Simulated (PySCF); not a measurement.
Trends in electronic spectra. Level of theory: TDDFT B3LYP/def2-SVPD, vertical, gas phase, core orbitals frozen in the response in PySCF 2.14.0, density-fitted response routines. Geometries: PBE0-D3(BJ)/def2-SVP; one conformer of each isolated species. Triplets are in the Tamm–Dancoff approximation. Ions are computed without counter-ions or solvent.

Problem. Rank by computed lowest singlet excitation energy, lowest first.
A. `C=CS(=O)(=O)OC1CC1`
B. `CC1CCCCC1`
C. `Fc1c[c+]1F`
D. `CC(C)O[SiH2]P`
E. `BC#CC#CC`

Solution. E (2.86 eV), A (5.67 eV), D (6.16 eV), C (7.21 eV), B (7.75 eV).

```
            SMILES  S1 (eV)  gap (eV)  α (au)  HOMO (eV)  LUMO (eV)    S1 mainly
          BC#CC#CC     2.86      4.12    93.2      -6.84      -2.72    H→L (99%)
C=CS(=O)(=O)OC1CC1     5.67      6.46    88.2      -8.16      -1.70    H→L (93%)
     CC(C)O[SiH2]P     6.16      7.08    97.9      -7.14      -0.06  H→L+1 (60%)
        Fc1c[c+]1F     7.21      8.80    27.4     -17.18      -8.39    H→L (98%)
         CC1CCCCC1     7.75      8.60    83.4      -8.07       0.53    H→L (99%)
```

H and L stand for HOMO and LUMO.

Mean S1 by what the SMILES shows (count): single bonds only 6.95 eV (2); a double or triple bond but no aromatic ring 4.27 eV (2).

Run times: 5 timed runs behind this (TDDFT B3LYP/def2-SVPD; inputs of 6 to 21 atoms) took 17 s to 3.8 min of wall time each (median 2.2 min), on one thread of Arm Neoverse V2 (where recorded). Some hosts were shared with other jobs.
